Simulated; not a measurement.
Results of a calculation; reference values are marked as such.
Species: Ru4+. Configuration: [Ar] 3d10 4s2 4p5.5 4d4 5p0.5 (fractional occupations, a model configuration). Code: a radial shooting solver on a logarithmic mesh with Libxc functionals. Model: scalar-relativistic Kohn-Sham, SOGGA, spin-polarised, spherical densities, finite nucleus; open shells are filled with parallel spins first (spin-orbit coupling, left out, can overturn this in heavy ions); Fermi nuclear charge, rms radius 4.4809 fm.

Normalised radial functions P(r) = r R(r), r in bohr:

```
   r/bohr * 4s up, o 4p down (the largest magnitude, 1.15, reaches the edge; | marks zero, & curves that meet)
 0.001511                             o*
 0.002015                             o *
 0.002666                             o *
 0.003528                             o  *
 0.004668                             o  *
 0.006225                             o   *
 0.008237                             |o   *
   0.0109                             |o    *
  0.01442                             | o   *
  0.01923                             | o   *
  0.02545                             |   o*
  0.03367                             |  * o
  0.04491                            *|      o
  0.05942                        *    |        o
  0.07862                    *        |        o
    0.104                   *         |      o
   0.1387                       *     | o
   0.1836                        o    |  *
   0.2429                 o           |           *
   0.3214               o             |              *
   0.4286                       o     |     *
   0.5672                   *         |       o
   0.7504     *                       |                    o
   0.9929  *                          |                         o
    1.324           *                 |                   o
    1.752                     *       |          o
    2.318                           * |   o
    3.092                             *o
    4.091                             &
    5.413                             &
    7.163                             &
```

4s up: eigenvalue -132.46 eV, 3 radial nodes at r = 0.0422, 0.170, 0.480 bohr, <r> = 1.00 bohr, 90 % of the charge inside 1.45 bohr. 4p down: eigenvalue -97.266 eV, 2 radial nodes at r = 0.151, 0.487 bohr, <r> = 1.08 bohr, 90 % of the charge inside 1.59 bohr.

Cost: the run behind this needed 0.24 s (wall time) on one thread (processor not recorded).
